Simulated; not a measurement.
C6H9Cl3MnN3⁻ (relaxed from a model of mer-[MnCl3(NCMe)3]-, whose bonding it doesn't keep). Charge -1, multiplicity 6. Geometry PBE-D4/def2-SVP.

```xyz
22

C    -0.7277   -3.3382   -2.6803
C    -0.2910   -2.5342   -1.5510
C    -0.1948    3.6787   -0.7764
C    -1.1386    4.0794    0.2493
C     0.5362   -2.6991    2.2401
C     0.7792   -1.3014    1.9245
Cl   -1.4098    0.6310   -0.2960
Cl    2.4127   -0.1891   -1.2256
Cl    1.3877    2.2378    1.7585
Mn    0.8736    1.2335   -0.2827
N    -1.0832   -3.9852   -3.5918
N     0.5879    3.2648   -1.5496
N     0.3331   -3.8310    2.4735
H    -1.0029   -1.7070   -1.3381
H     0.6925   -2.0521   -1.7455
H    -0.2008   -3.1631   -0.6418
H    -0.6052    3.9747    1.2199
H    -1.9690    3.3425    0.2388
H    -1.5093    5.1112    0.0954
H     1.5574   -1.2086    1.1346
H     1.1170   -0.7257    2.8084
H    -0.1451   -0.8188    1.5358
```

Single mean-field runs in def2-TZVP are fitted with def2-universal-jkfit. At HF/STO-3G the charge -1 sextet is spin-contaminated (final ⟨S²⟩ up to 8.91, 8.75 for a pure state). In the sextet geometry the species has come apart into loosely held pieces. Another isomer (sextet) lies 0.04 eV lower at PBE0-D4/def2-TZVP; other spin states weren't run for this one.

Q: Estimate the α-spin orbital energies around the gap (eV) with HF/STO-3G, PBE-D4/def2-TZVP, r2SCAN-D4/def2-TZVP, PBE0-D4/def2-SVP, PBE0-D4/def2-TZVP.

A: 
```csv
orbital,HF/STO-3G,PBE-D4/def2-TZVP,r2SCAN-D4/def2-TZVP,PBE0-D4/def2-SVP,PBE0-D4/def2-TZVP
HOMO−9,-5.44,-4.46,-5.02,-6.13,-6.31
HOMO−8,-5.30,-4.09,-4.51,-5.45,-5.77
HOMO−7,-5.12,-4.00,-4.38,-5.12,-5.47
HOMO−6,-5.07,-3.90,-4.29,-5.03,-5.38
HOMO−5,-4.66,-3.46,-3.80,-4.52,-4.85
HOMO−4,-3.81,-3.02,-3.56,-4.43,-4.81
HOMO−3,-3.72,-2.93,-3.44,-4.30,-4.67
HOMO−2,-3.47,-2.79,-3.33,-4.22,-4.59
HOMO−1,-2.74,-2.23,-2.76,-3.75,-4.09
HOMO,-2.66,-2.10,-2.63,-3.63,-3.96
LUMO,9.84,1.24,1.37,2.35,2.17
LUMO+1,11.00,1.62,1.78,2.87,2.64
LUMO+2,12.44,2.40,2.64,3.58,3.19
LUMO+3,12.56,2.43,2.77,3.83,3.50
LUMO+4,12.68,2.54,2.94,4.00,3.64
LUMO+5,12.70,2.70,2.98,4.17,3.72
β HOMO,-4.63,-3.36,-3.69,-4.29,-4.67
β LUMO,10.16,0.22,0.66,1.88,1.64
```

Timing: 5 timed runs behind this (inputs of 22 atoms) took 1.9 to 5.5 s of wall time each (median 4.3 s), on one NVIDIA H100 GPU, with 2 threads of AMD EPYC 7R13. Of these: PBE0-D4/def2-SVP single point, 3.8 s; PBE0-D4/def2-TZVP single point, 4.3 s; PBE-D4/def2-TZVP single point, 4.9 s; r2SCAN-D4/def2-TZVP single point, 5.5 s. Launch command: `dft run in.yaml --threads 2 --pin off --events-out ev --progress --plain --max-ram 22528MiB --backend cuda --devices 0, --max-vram 18GiB`. Each time covers all that its run computed. The hosts and some GPUs were shared, so the times are rough. The program was a development build.
